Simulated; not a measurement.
Problem. All-electron atom: Es4+ in [Rn] 5f9. Calculated with a radial shooting solver on a logarithmic mesh with Libxc functionals: Dirac Kohn-Sham, exchange-only B88, spin-unpolarised, spherical densities, finite nucleus; open shells are shared between the two j in proportion to 2j + 1; Fermi nuclear charge, rms radius 5.85 fm (estimated from 0.836 A^(1/3) + 0.57 fm).

Spin-orbit splittings of the eigenvalues, e(l+1/2) - e(l-1/2), with zeta = 2 splitting/(2l+1) and mean radii in bohr:

shell  occ.  splitting (eV)  zeta (eV)  <r> j=l-1/2  <r> j=l+1/2
2p        6            5550       3700      0.04024      0.05148
3p        6            1303      868.8       0.1229       0.1430
3d       10           252.4      100.9       0.1227       0.1285
4p        6           352.2      234.8       0.2808       0.3193
4d       10           62.88      25.15       0.3132       0.3243
4f       14           17.35      4.958       0.3075       0.3128
5p        6               ?          ?       0.5957       0.6761
5d       10           13.54      5.416       0.7394       0.7666
5f        9           2.020     0.5771        1.043        1.069
6p        6           15.71      10.48        1.373        1.596

Estimate the 5p splitting.

Solution. 90.70 eV (zeta = 60.47 eV).

Run time: the run behind this needed 0.18 s (wall time) on one thread (processor not recorded).
